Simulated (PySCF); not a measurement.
Geometry (Å), atoms numbered from 1 in this order:
```xyz
15

Tc   -0.017   -0.008   -0.553
Si    0.062   -0.011    1.912
F    -0.857    1.142    2.589
F     1.539    0.229    2.537
F    -0.444   -1.388    2.602
C    -0.088    0.006   -2.536
O    -0.128    0.015   -3.675
C     1.971   -0.046   -0.486
O     3.106   -0.067   -0.424
C    -1.991    0.034   -0.332
O    -3.118    0.061   -0.181
C     0.021    1.972   -0.393
O     0.038    3.103   -0.278
C    -0.054   -1.992   -0.420
O    -0.075   -3.125   -0.320
```

Geometry: PBE0-D3(BJ)/def2-SVP; GIAO shifts from PySCF 2.14.0 with density-fitted response routines, gas phase, scalar relativity only through the core potential, averaged over equivalent atoms.

At B3LYP/pcSseg-1 (def2-TZVP on Tc) (285 basis functions):
```
         atoms  δ (ppm)
           Si2      1.2
      F3/F4/F5    -77.6
C8/C10/C12/C14    214.1
            C6    213.7
O9/O11/O13/O15    434.2
            O7    429.4
```

Shifts are taken against calculated references (same method and geometry level): TMS for 29Si (σ = 337.86 ppm), 13C (σ = 179.24 ppm); CFCl3 for 19F (σ = 171.94 ppm); 17O (σ = 334.04 ppm) against H2O.

What do these become at PBE0/pcSseg-1 (def2-TZVP on Tc)?

Results:


| atoms | δ at PBE0/pcSseg-1 (def2-TZVP on Tc) | change |
| --- | --- | --- |
| Si2 | 4.1 | +2.9 |
| F3/F4/F5 | -75.3 | +2.3 |
| C8/C10/C12/C14 | 214.5 | +0.4 |
| C6 | 214.5 | +0.8 |
| O9/O11/O13/O15 | 433.5 | -0.7 |
| O7 | 429.2 | -0.2 |

Scale: 29Si (351.99 ppm) and 13C (184.41 ppm) against TMS; 19F (177.25 ppm) vs CFCl3; 17O (334.56 ppm) against H2O (reference shieldings calculated alike).

The largest change is at Si2 (silicon bonded to 3 F, Tc). Cost: 285 basis functions.

Tc is described by an effective core potential, so it has no shielding of its own here; spin–orbit effects on the atoms bonded to it, which can be large, are absent, and the values of these neighbours are rough. Unscaled 19F shifts against computed CFCl3 carry errors that often reach 10 to 50 ppm. Unscaled 17O shifts of doubly bonded oxygen tend to come out too high, by tens of ppm or more. Experimental scales use liquid or dissolved standards, which lie at an offset from isolated H2O (liquid H2O: subtract about 36 ppm).

Wall-clock times with 15 atoms in the input: B3LYP/pcSseg-1 Tc:def2-TZVP NMR shielding, 39 s; PBE0/pcSseg-1 Tc:def2-TZVP NMR shielding, 56 s. They ran on 2 threads of Intel Xeon 6975P-C. The times give a sense of scale, and aren't a controlled comparison. The hosts were shared, so the times are rough.
